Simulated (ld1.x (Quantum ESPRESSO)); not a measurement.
# Building the RRKJ potential for Te (LDA (PZ), scalar-relativistic).

| Quantity | Value |
| --- | --- |
| Element | tellurium |
| Generator | ld1.x (Quantum ESPRESSO) 7.5 |
| Type | norm-conserving RRKJ (Kleinman–Bylander form) |
| Functional | LDA (PZ) |
| Relativity | scalar-relativistic |
| Frozen core | [Ar] 3d10 4s2 |
| Valence charge | 22 |
| Reference configuration | 4p6 4d10 5s1.5 5p4.5 |
| Partial waves | 5s (bound): rc 1.45 bohr; 4p (bound): rc 0.75 bohr; 4d (bound): rc 1.15 bohr |
| Local potential | all-electron potential smoothed inside 1.25 bohr (lloc = -2) |
| Core correction | a·sin(br)/r model core inside 0.45 bohr |
| rho0 | 0.001 |

Occupied shells without a wave of their own: 5p. They enter only through the test configuration that unscreens the potential, and ld1.x also counts them in the model core charge.

All-electron outer shells of the reference configuration (LDA (PZ), scalar-relativistic, ld1.x):

```
shell  level (eV)  outermost node (bohr)  outermost maximum (bohr)
   3d     -561.02                      –                      0.24
   4s     -164.70                   0.38                      0.70
   4p     -114.89                   0.38                      0.74
   4d      -42.37                   0.36                      0.81
   5s      -15.75                   0.91                      1.77
   5p       -6.39                   1.00                      2.14
```

(1) Does this generation succeed?

Results:

(1) No. ld1.x (Quantum ESPRESSO) 7.5 stopped with "compute_chi: n is too large": the Bessel-function wave could not be built (negative determinant in compute_phi), and the routine for χ then failed on it.

The calculation behind this lasted 0.14 s of wall time on one thread (processor not recorded).
